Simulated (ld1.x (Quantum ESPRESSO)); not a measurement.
## BLYP PAW dataset for Ir (Z = 77), fully relativistic all-electron reference.

* Element: Ir
* Generator: ld1.x (Quantum ESPRESSO) 7.5
* Type: PAW
* Functional: BLYP
* Relativity: fully relativistic
* Frozen core: [Kr] 4d10 4f14 5s2
* Valence charge: 15
* Reference configuration: 5p6 5d7 6s1 6p0 (charge +1)
* Partial waves: 6s (bound): rcut 2.00, rcutus 2.45 bohr; 6s channel at -0.35 Ry: rcut 2.00, rcutus 2.45 bohr; 5p (bound): rcut 1.50, rcutus 1.85 bohr; 6p (bound, empty): rcut 1.50, rcutus 1.85 bohr; 5d (bound): rcut 1.15, rcutus 1.60 bohr; 5d channel at 1.3 Ry: rcut 1.15, rcutus 1.60 bohr
* Local potential: all-electron potential smoothed inside 1.45 bohr (lloc = -2)
* Core correction: Bessel-smoothed model core, default radius (core density twice the valence density)
* Augmentation charge: BESSEL, radius 0.85 bohr

Open shells are filled in proportion to 2j + 1 (rel_dist='average').

All-electron outer shells of the reference configuration (BLYP, scalar-relativistic, ld1.x):

| shell | level (eV) | outermost node (bohr) | outermost maximum (bohr) |
| --- | --- | --- | --- |
| 4f | -70.34 | – | 0.39 |
| 5p | -62.92 | 0.54 | 1.01 |
| 5d | -15.19 | 0.59 | 1.29 |
| 6s | -13.58 | 1.17 | 2.32 |
| 6p | -7.28 | 1.38 | 3.10 |

What the tests gave:

| Quantity | Value |
| --- | --- |
| Configuration tests | 1 of 7 tests not solved or not reliable |

The ghost test of this file was not conclusive.

Generation and tests took about 4.4 s on one core of a shared server CPU.
